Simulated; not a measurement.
Reactions of C$_{2}$H$_{6}$B$_{2}$FN (`CB(F)BC=N`).

Isolated molecules relaxed with PBE0-D4/def2-TZVP; ΔE leaves out vibrations. CBS: MP2 limit from def2 TZ/QZ plus the TZ coupled-cluster correction, frozen cores. This one scheme is used for every species. Functionals use def2-TZVPP. Scalar relativity is left out up to krypton. One conformer a species, not always the lowest. Close contacts that the SMILES don't draw, and that count in the energies: H···B 1.34 Å in `BB[SiH2]O`; O···B 1.68 Å in `BCO`.

```json
{"reaction": "`CB(F)BC=N` + `B[SiH2]F` → `BBC=N` + `CB(F)[SiH2]F`", "HF/CBS(def2) (kcal/mol)": "-2.3", "r2SCAN-D4 (kcal/mol)": "-4.8", "ωB97M-V (kcal/mol)": "-3.7", "B2PLYP (kcal/mol)": "-3.5", "CCSD(T)/CBS(def2) (kcal/mol)": "-2.8"}
{"reaction": "`CB(F)BC=N` + CH₄ → `CBB(C)F` + `C=N`", "HF/CBS(def2) (kcal/mol)": "-0.7", "r2SCAN-D4 (kcal/mol)": "2.8", "ωB97M-V (kcal/mol)": "0.8", "B2PLYP (kcal/mol)": "1.5", "CCSD(T)/CBS(def2) (kcal/mol)": "1.2"}
{"reaction": "`CB(F)BC=N` + `N[SiH2][SiH2]Cl` → `CB(F)BCl` + `N=C[SiH2][SiH2]N`", "HF/CBS(def2) (kcal/mol)": "2.8", "r2SCAN-D4 (kcal/mol)": "2.0", "ωB97M-V (kcal/mol)": "0.4", "B2PLYP (kcal/mol)": "0.8", "CCSD(T)/CBS(def2) (kcal/mol)": "0.4"}
{"reaction": "`CB(F)BC=N` + `[CH3][ZnH]` → `BB(C)F` + `[CH3][Zn][CH]=N`", "HF/CBS(def2) (kcal/mol)": "5.9", "r2SCAN-D4 (kcal/mol)": "8.3", "ωB97M-V (kcal/mol)": "7.0", "B2PLYP (kcal/mol)": "6.2", "CCSD(T)/CBS(def2) (kcal/mol)": "6.0"}
{"reaction": "`CB(F)BC=N` + BH₃ → `BBC=N` + `CBF`", "HF/CBS(def2) (kcal/mol)": "-5.8", "r2SCAN-D4 (kcal/mol)": "-7.8", "ωB97M-V (kcal/mol)": "-6.3", "B2PLYP (kcal/mol)": "-6.4", "CCSD(T)/CBS(def2) (kcal/mol)": "-5.6"}
{"reaction": "`CB(F)BC=N` + `N[SiH3]` → `CB(F)[SiH3]` + `N=CBN`", "HF/CBS(def2) (kcal/mol)": "-22.1", "r2SCAN-D4 (kcal/mol)": "-24.6", "ωB97M-V (kcal/mol)": "-25.1", "B2PLYP (kcal/mol)": "-24.9", "CCSD(T)/CBS(def2) (kcal/mol)": "-24.6"}
{"reaction": "`CB(F)BC=N` → `BN=CBCF`", "HF/CBS(def2) (kcal/mol)": "24.6", "r2SCAN-D4 (kcal/mol)": "21.1", "ωB97M-V (kcal/mol)": "22.0", "B2PLYP (kcal/mol)": "21.7", "CCSD(T)/CBS(def2) (kcal/mol)": "24.2"}
{"reaction": "`CB(F)BC=N` + `BB[SiH2]O` → `BB[SiH](O)C=N` + `BB(C)F`", "HF/CBS(def2) (kcal/mol)": "-16.0", "r2SCAN-D4 (kcal/mol)": "5.8", "ωB97M-V (kcal/mol)": "3.3", "B2PLYP (kcal/mol)": "1.1", "CCSD(T)/CBS(def2) (kcal/mol)": "3.9"}
{"reaction": "`CB(F)BC=N` + `CCF` → `N=CBCCF` + `CBF`", "HF/CBS(def2) (kcal/mol)": "-8.1", "r2SCAN-D4 (kcal/mol)": "-5.4", "ωB97M-V (kcal/mol)": "-8.3", "B2PLYP (kcal/mol)": "-7.0", "CCSD(T)/CBS(def2) (kcal/mol)": "-7.6"}
{"reaction": "`CB(F)BC=N` + `BCO` → `BCB(C)F` + `N=CBO`", "HF/CBS(def2) (kcal/mol)": "-79.5", "r2SCAN-D4 (kcal/mol)": "-72.4", "ωB97M-V (kcal/mol)": "-74.6", "B2PLYP (kcal/mol)": "-74.4", "CCSD(T)/CBS(def2) (kcal/mol)": "-74.6"}
```

Largest T1 diagnostic: 0.015, for `BBC=N`.

Wall times of runs on species here (4 to 13 atoms): PBE0-D4/def2-TZVPP single point (26 runs), 0.25 to 5.5 s each; r2SCAN-D4/def2-TZVPP single point (26 runs), 0.6 to 8.5 s each; B97M-V/def2-TZVPP single point (18 runs), 1 to 17 s each; PBE0-D4/def2-TZVP relaxation (26 runs), 0.85 s to 5.4 min each; PBE0-D4/def2-TZVP vibrational analysis (18 runs), 1.7 s to 5.5 min each; CCSD(T)/def2-TZVPP single point (24 runs), 0.55 s to 16 min each. They ran on 2 to 4 threads of various AMD EPYC, Arm Neoverse and Intel Xeon processors (where recorded). Some hosts were shared with other jobs. The program was a development build.
